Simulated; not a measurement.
Values are calculated unless marked as measured or tabulated.
Rg, configuration [Rn] 5f14 6d10 7s1 (a chosen configuration; the ground configuration is not known). Level of theory: scalar-relativistic Kohn-Sham, PBE, spin-unpolarised, spherical densities, point nucleus (a radial shooting solver on a logarithmic mesh with Libxc functionals).

X-ray form factor f0, the Fourier transform of the density (f0(0) = 111):

sin(theta)/lambda (1/angstrom),f0 (electrons)
0.05,109.603
0.1,105.881
0.15,100.834
0.2,95.353
0.25,89.959
0.3,84.881
0.4,75.870
0.5,68.268
0.6,61.827
0.8,51.631
1,44.108
1.25,37.304
1.5,32.253
2,24.471

Cost: the calculation behind this took 0.22 s on one thread (processor not recorded).
